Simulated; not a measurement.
Ionisation ladder of curium, from Cm to Cm21+. Each ion is in the ground configuration listed by NIST, and IE = E(next ion) - E(this ion). Method: scalar-relativistic Kohn-Sham, PBE, spin-unpolarised, spherical densities, point nucleus; computed with a radial shooting solver on a logarithmic mesh with Libxc functionals.

| species | configuration | E (hartree) | IE, Delta-SCF (eV) | IE, NIST (eV) | kind | error (eV) |
|---|---|---|---|---|---|---|
| Cm | [Rn] 5f7 6d1 7s2 | -31225.6579 | 5.200 | 5.992 | exp. | -0.792 |
| Cm+ | [Rn] 5f7 7s2 | -31225.4668 | 9.840 | 12.4 | semi-emp. | -2.560 |
| Cm2+ | [Rn] 5f8 | -31225.1052 | 23.670 | 20.1 | semi-emp. | +3.570 |
| Cm3+ | [Rn] 5f7 | -31224.2353 | 38.349 | 37.7 | semi-emp. | +0.649 |
| Cm4+ | [Rn] 5f6 | -31222.8260 | 54.444 | 51 | theory | +3.444 |
| Cm5+ | [Rn] 5f5 | -31220.8253 | 71.734 | 69 | theory | +2.634 |
| Cm6+ | [Rn] 5f4 | -31218.1891 | 111.45 | 97 | theory | +14.4 |
| Cm7+ | [Hg] 5f5 6p4 | -31214.0934 | 113.07 | 112 | theory | +1.1 |
| Cm8+ | [Hg] 5f5 6p3 | -31209.9383 | 127.85 | 128 | theory | -0.2 |
| Cm9+ | [Hg] 5f5 6p2 | -31205.2401 | 136.69 | 144 | theory | -7.3 |
| Cm10+ | [Hg] 5f4 6p2 | -31200.2168 | 157.53 | 167 | theory | -9.5 |
| Cm11+ | [Hg] 5f3 6p2 | -31194.4275 | 179.17 | 190 | theory | -10.8 |
| Cm12+ | [Hg] 5f2 6p2 | -31187.8430 | 201.57 | 213 | theory | -11.4 |
| Cm13+ | [Hg] 5f1 6p2 | -31180.4357 | 215.65 | 235 | theory | -19.4 |
| Cm14+ | [Hg] 5f1 6p1 | -31172.5108 | 232.56 | 253 | theory | -20.4 |
| Cm15+ | [Hg] 5f1 | -31163.9643 | 263.94 | 272 | theory | -8.1 |
| Cm16+ | [Hg] | -31154.2649 | 317.16 | 311 | theory | +6.2 |
| Cm17+ | [Xe] 4f14 5d10 6s1 | -31142.6094 | 337.07 | 332 | theory | +5.1 |
| Cm18+ | [Xe] 4f14 5d10 | -31130.2222 | 466.59 | 460 | theory | +6.6 |
| Cm19+ | [Xe] 4f14 5d9 | -31113.0754 | 496.32 | 489 | theory | +7.3 |
| Cm20+ | [Xe] 4f14 5d8 | -31094.8359 | 526.47 | 518 | theory | +8.5 |
| Cm21+ | [Xe] 4f14 5d7 | -31075.4883 | 557.03 | 550 | theory | +7.0 |

Reference values: NIST Atomic Spectra Database (exp. = measured, semi-emp. = semi-empirical, theory = theoretical value adopted there). Errors are taken from the NIST values before rounding. The ionisation energy per charge of the ion left behind rises most, in proportion, at Cm2+ ([Rn] 5f8), from 4.920 to 7.890 eV. Against the entries that are not theoretical the mean signed error is -3.6 % and the largest -20.6 %. Spin polarisation and multiplet splitting are left out, so open shells lie too high by an amount that depends on their filling. Spin-orbit splitting is averaged out at the scalar-relativistic level.

Beside tabulated values, note that spin-unpolarised runs miss the spin-polarisation part of the exchange energy of open shells, and scalar-relativistic runs lack spin-orbit coupling.

Run times: 23 timed runs behind this needed 0.2 to 5.4 s of wall time each (median 0.23 s), on one thread (processor not recorded).
